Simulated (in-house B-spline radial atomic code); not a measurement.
Radial electron density of the francium ion Fr⁸⁺, [Xe] 4f14 5d10 6s1. Method: Dirac-Kohn-Sham wB97X, spherical fractional occupations, Fermi nucleus of rms radius 5.6951 fm. Calculated with a B-spline radial code for spherical atoms.

Caution: exact exchange at fractional occupations of open shells leaves self-interaction of up to several eV.

Columns: r (bohr), 4πr²n(r) (electrons per bohr), bar.

```
0.000353    3.727 #
0.000437    5.156 #
0.000542    7.109 ##
0.000672    9.737 ###
0.000832    13.22 ####
 0.00103    17.81 #####
 0.00128    23.89 ######
 0.00158    31.44 ########
 0.00196    41.08 ###########
 0.00243    52.79 ##############
 0.00301    66.44 ##################
 0.00374    81.87 ######################
 0.00463    97.61 ##########################
 0.00574    112.4 ##############################
 0.00711      124 #################################
 0.00881    130.4 ###################################
  0.0109    130.3 ###################################
  0.0135    124.8 #################################
  0.0168    117.6 ###############################
  0.0208    115.9 ###############################
  0.0257    124.6 #################################
  0.0319    143.4 ######################################
  0.0395    161.5 ###########################################
   0.049    164.9 ############################################
  0.0607    150.1 ########################################
  0.0752    134.1 ####################################
  0.0932    138.2 #####################################
   0.116    156.1 ##########################################
   0.143    152.8 #########################################
   0.177    119.5 ################################
    0.22    94.39 #########################
   0.272      103 ###########################
   0.338    109.7 #############################
   0.418    84.01 ######################
   0.518    49.82 #############
   0.642    34.66 #########
   0.796    30.46 ########
   0.987    22.53 ######
    1.22    12.28 ###
    1.51    5.025 #
    1.88    1.483 
    2.33   0.3061 
    2.88  0.04142 
    3.57 0.002608 
    4.43 7.31e-05 
    5.49 2.508e-07
```

On this grid the curve has 4 maxima, near 0.00881, 0.049, 0.116, 0.338 bohr.

The 6s1/2 radial function P(r) = rR(r), positive near the nucleus, with its small component Q(r) (sign convention: Q ≈ (P' + κP/r)/2c):

```csv
r (bohr),P,Q
0.00023,0.01973,-0.006292
0.000353,0.02737,-0.00932
0.000542,0.03756,-0.01327
0.000832,0.05087,-0.01843
0.00128,0.06771,-0.02513
0.00196,0.0874,-0.03342
0.00301,0.108,-0.04321
0.00463,0.1237,-0.05345
0.00711,0.1229,-0.06146
0.0109,0.08828,-0.06252
0.0168,0.002791,-0.05016
0.0257,-0.1177,-0.02121
0.0395,-0.192,0.01662
0.0607,-0.07814,0.03618
0.0932,0.1982,0.01392
0.143,0.2083,-0.02191
0.22,-0.254,-0.01285
0.338,-0.2462,0.01631
0.518,0.4682,0.005171
0.796,0.2317,-0.01141
1.22,-0.816,-0.002573
1.88,-0.7995,0.004389
2.88,-0.1872,0.001433
4.43,-0.008432,6.879e-05
```

Time and hardware: the calculation behind this took 8 s of wall time on one thread (processor not recorded).
